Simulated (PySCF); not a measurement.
Isomers of C3H13OPSi2, mass 152.024 u with the commonest isotopes. Level of theory: PBE0-D3(BJ)/def2-SVP geometry optimisation, gas phase in PySCF. One conformer each, none proved a minimum here; rigid rotors.

Question: Order these by rotational constant A, largest first.
A. `[CH3:1][CH:2]([CH3:3])[SiH2:4][Si@@H:5]([OH:6])[PH2:7]` with C1–C2–Si4–Si5 171°, C2–Si4–Si5–O6 48°, Si4–Si5–O6–H 180°, Si4–Si5–P7–H 62° and -32°
B. `[CH3:1][CH:2]([CH3:3])[Si@@H:4]([PH2:5])[O:6][SiH3:7]` with C1–C2–Si4–P5 -66°, C2–Si4–P5–H 76° and 169°, C2–Si4–O6–Si7 -82°
C. `[CH3:1][CH2:2][CH2:3][Si@H:4]([PH2:5])[O:6][SiH3:7]` with C1–C2–C3–Si4 -179°, C2–C3–Si4–P5 -58°, C3–Si4–P5–H -167° and -72°, C3–Si4–O6–Si7 102°

Answer: A (2785 MHz), C (1920 MHz), B (1661 MHz).

Question: Order these by out-of-plane moment Σ m c² = (Ia + Ib − Ic)/2, smallest first.
A. `[CH3:1][CH:2]([CH3:3])[SiH2:4][Si@@H:5]([OH:6])[PH2:7]` with C1–C2–Si4–Si5 171°, C2–Si4–Si5–O6 48°, Si4–Si5–O6–H 180°, Si4–Si5–P7–H 62° and -32°
B. `[CH3:1][CH:2]([CH3:3])[Si@@H:4]([PH2:5])[O:6][SiH3:7]` with C1–C2–Si4–P5 -66°, C2–Si4–P5–H 76° and 169°, C2–Si4–O6–Si7 -82°
C. `[CH3:1][CH2:2][CH2:3][Si@H:4]([PH2:5])[O:6][SiH3:7]` with C1–C2–C3–Si4 -179°, C2–C3–Si4–P5 -58°, C3–Si4–P5–H -167° and -72°, C3–Si4–O6–Si7 102°

Answer: A (29.57 u·Å²), C (42.80 u·Å²), B (73.94 u·Å²).

Question: Order these by rotational constant B, largest first.
A. `[CH3:1][CH:2]([CH3:3])[SiH2:4][Si@@H:5]([OH:6])[PH2:7]` with C1–C2–Si4–Si5 171°, C2–Si4–Si5–O6 48°, Si4–Si5–O6–H 180°, Si4–Si5–P7–H 62° and -32°
B. `[CH3:1][CH:2]([CH3:3])[Si@@H:4]([PH2:5])[O:6][SiH3:7]` with C1–C2–Si4–P5 -66°, C2–Si4–P5–H 76° and 169°, C2–Si4–O6–Si7 -82°
C. `[CH3:1][CH2:2][CH2:3][Si@H:4]([PH2:5])[O:6][SiH3:7]` with C1–C2–C3–Si4 -179°, C2–C3–Si4–P5 -58°, C3–Si4–P5–H -167° and -72°, C3–Si4–O6–Si7 102°

Answer: B (969.7 MHz), C (713.2 MHz), A (648.1 MHz).

```csv
SMILES,point group,Ia (u·Å²),Ib (u·Å²),Ic (u·Å²),κ,μa (D),μb (D),μc (D)
CCC[Si@H](P)O[SiH3],C1,263.27,708.65,886.33,-0.79,0.14,0.70,0.52
CC(C)[Si@@H](P)O[SiH3],C1,304.27,521.17,677.57,-0.51,0.15,0.96,0.41
CC(C)[SiH2][Si@@H](O)P,C1,181.48,779.79,902.13,-0.92,0.45,0.41,0.57
```

Time and hardware: 3 timed runs behind this (PBE0-D3(BJ)/def2-SVP geometry optimisation; inputs of 20 atoms) needed 6.9 to 12 min of wall time each, on one thread of AMD EPYC or Intel Xeon at 2.5 GHz. The hosts were shared, so the times are rough.
